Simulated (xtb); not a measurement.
Here is a job for xtb.
```
$ xtb mol.xyz --gfn 2 --json

# file mol.xyz
9

F      2.49184748    -0.18829557     0.79842098
C      1.31418502     0.24683492     0.42467974
F      1.26067366     1.55824784     0.42112146
C      0.28229877    -0.52520184     0.08521556
F      0.37606850    -1.85663792     0.10149667
C     -1.06436063     0.03101770    -0.34154878
F     -1.61086992     0.78624932     0.61807922
F     -0.95447491     0.80748822    -1.42550070
F     -1.91799358    -0.94215242    -0.62584863
```

Predict the partial charges in atom order from GFN2-xTB in xtb.

F1 -0.12, C2 0.33, F3 -0.13, C4 0.09, F5 -0.14, C6 0.50, F7 -0.18, F8 -0.18, F9 -0.16

What dipole moment does GFN2-xTB give?

1.02 D

Predict the total energy from GFN2-xTB.

-34.7698 Eh

Estimate the HOMO-LUMO gap that GFN2-xTB returns for this input.

4.78 eV
